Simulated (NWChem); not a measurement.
|  | SMILES | formula | geometry optimised at |
|---|---|---|---|
| A | O=CC1=NCC1 | C4H5NO | PBE0/def2-SVP |
| B | CCB(C)F | C3H8BF | PBE-D3(BJ)/def2-SVP |
| C | [SiH](O)(O)F | SiH3O2F | PBE-D3(BJ)/def2-SVP |
| D | S[SiH](S)O | SiH4S2O | PBE0/def2-SVP |

Rank by vertical ionisation energy (ΔSCF), lowest first, as NWChem gives it at B3LYP/def2-SVP. Flexible species stand in one conformer each, which need not be the lowest.

D (9.52 eV), A (9.79 eV), B (10.48 eV), C (11.85 eV)
